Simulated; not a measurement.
Relaxed structures of C₂H₅BO, singlet (PBE0-D4/def2-TZVP; forces vanish, vibrations not checked; lower isomers may exist, and structures with a doubtful reference or unclear bonds are left out; Å). Computed with an electronic-structure code (basis: def2-TZVPP); correlated methods freeze the cores.

Task: Rank them by CCSD(T) energy, lowest first, and give each one's height above the lowest. Links in brackets join atoms within 1.22 times the sum of their covalent radii (1.1 for two metals). (To be estimated.)
A.
C₂H₅BO ([BH2][CH][CH][OH])
```
9
angstrom
B -0.2898 0.9243 -1.3063
C 0.5301 0.0398 -0.3979
C -0.0459 -0.4311 0.7233
O 0.5865 -1.2206 1.5968
H 0.1542 1.3801 -2.3203
H -1.4240 1.1788 -1.0021
H 1.5619 -0.2464 -0.5868
H -1.0773 -0.1784 0.9659
H 0.0042 -1.4464 2.3273
```
B.
C₂H₅BO ([CH2][BH][CH][OH])
```
9
angstrom
B 0.6549 0.0484 -0.4896
C -0.2586 0.8867 -1.2654
C -0.0425 -0.4456 0.7448
O 0.4971 -1.2238 1.6580
H -0.0155 1.3753 -2.2067
H -1.2794 1.0835 -0.9394
H 1.7881 -0.2328 -0.7501
H -1.0809 -0.1654 0.9472
H -0.1209 -1.4249 2.3705
```
C.
a complex of BH₃O ([BH2][OH]) + C₂H₂ (C#C)
```
9
angstrom
B 0.1227 0.9481 -1.6591
C 0.5983 -0.9695 1.4404
C -0.5003 -1.0111 1.9173
O -0.9350 0.7108 -0.8674
H 1.2166 0.5391 -1.3613
H -0.0648 1.5755 -2.6616
H -0.7099 0.1994 -0.0769
H -1.4739 -1.0534 2.3489
H 1.5751 -0.9313 1.0153
```
D.
C₂H₅BO ([BH2][CH2][C][OH])
```
9
angstrom
B -0.4165 0.6739 -1.3151
C 0.5792 0.4206 -0.1414
C -0.0927 -0.1686 1.0267
O 0.3893 -1.3813 1.1963
H 0.0192 0.8009 -2.4212
H -1.5834 0.8155 -1.1116
H 1.5361 -0.0230 -0.4408
H 0.7331 1.4994 0.0751
H -0.0739 -1.7821 1.9413
```

Result: By the calculation: A (0.00 kcal/mol), C (4.05 kcal/mol), B (23.80 kcal/mol), D (49.74 kcal/mol). Heights count from the lowest.

T1 diagnostic: at most 0.020. The restricted Hartree–Fock reference is unstable towards an unrestricted one at one or more of these structures. A large double-excitation amplitude points to some diradical character; no triplet was computed.

For scale, one of the runs: CCSD(T)/def2-TZVPP, 194 basis functions, launched by `dft run in.yaml --threads 2 --pin off --events-out ev --progress --plain --max-ram 4352MiB`. The run took 64 s on 2 CPU threads of an Arm Neoverse V1 (shared host), with 2.3 GiB of host memory at its peak.
